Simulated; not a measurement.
All-electron atom: the samarium ion Sm+ in [Kr] 4d10 4f6.5 5s2 5p5.5 6s1 (fractional occupations, a model configuration).

All-electron calculation, scalar-relativistic Kohn-Sham, PBE, spin-polarised, spherical densities, finite nucleus; open shells are filled with parallel spins first (spin-orbit coupling, left out, can overturn this in heavy ions); Fermi nuclear charge, rms radius 5.0819 fm. Program: a radial shooting solver on a logarithmic mesh with Libxc functionals.

Energy parts (Ry):
| part | energy |
|---|---|
| total | -20852.4201 |
| kinetic | 22287.0003 |
| electron-nucleus | -50743.7044 |
| Hartree | 8075.3399 |
| exchange-correlation | -471.0559 |

Orbitals (lengths in bohr, moments of r in powers of bohr; r(max) is where P^2 peaks; r(90%) holds 90 % of the orbital's charge):
orbital  occ.  eigenvalue (Ry)   r(max)      <r^2>   <1/r>  r(90%)
1s up       1        -3430.660  0.01449  0.0007049   68.81  0.0411
1s down     1        -3430.658  0.01449  0.0007049   68.81  0.0411
2s up       1        -560.8332  0.08215    0.01111   15.93   0.150
2s down     1        -560.8299  0.08215    0.01111   15.93   0.150
2p up       3        -500.3527  0.06635   0.008917   14.95   0.139
2p down     3        -500.3493  0.06635   0.008916   14.95   0.139
3s up       1        -123.1053   0.2337    0.07430   5.827   0.374
3s down     1        -122.9628   0.2336    0.07419   5.832   0.374
3p up       3        -104.1933   0.2291    0.07440   5.492   0.379
3p down     3        -104.0512   0.2289    0.07426   5.498   0.379
3d up       5        -78.56860   0.1878    0.06281   5.213   0.360
3d down     5        -78.45899   0.1876    0.06264   5.218   0.360
4s up       1        -24.81522   0.5397     0.3794   2.444   0.833
4s down     1        -24.45392   0.5395     0.3790   2.444   0.832
4p up       3        -18.60787   0.5633     0.4290   2.248   0.894
4p down     3        -18.24554   0.5630     0.4286   2.248   0.893
4d up       5         -9.89956   0.5883     0.5252   1.970    1.01
4d down     5         -9.53486   0.5877     0.5255   1.970    1.01
4f up     6.5         -0.64684   0.6180      1.445   1.343    1.81
4f down     0         -0.32280   0.6202      1.950   1.276    2.11
5s up       1         -3.68644    1.261      2.233  0.9389    2.03
5s down     1         -3.43056    1.274      2.303  0.9221    2.07
5p up       3         -2.20939    1.433      3.111  0.7887    2.43
5p down   2.5         -2.00143    1.456      3.253  0.7688    2.49
5d up       0         -0.56920    2.090      9.232  0.4675    4.40
5d down     0         -0.44561    2.179      9.905  0.4471    4.54
6s up       1         -0.65036    3.400      16.65  0.3265    5.58
6p up       0         -0.41247    4.278      26.97  0.2550    7.13

The highest occupied level is 4f up at -8.801 eV. The density falls to 0.001 e/bohr^3 at r = 4.53 bohr. Spin moment in Bohr magnetons: 8. The spin density at the nucleus is 27.64 e/bohr^3 (1s -0.09, 2s -0.48, 3s -11.20, 4s 0.29, 5s 11.08, 6s 28.03). Summed over all electrons, <r^2> = 57.93 bohr^2, which gives a Langevin (diamagnetic) susceptibility term of -45.9 x 10^-6 cm^3/mol.

The calculation behind this took 0.3 s (wall time) on one thread (processor not recorded).
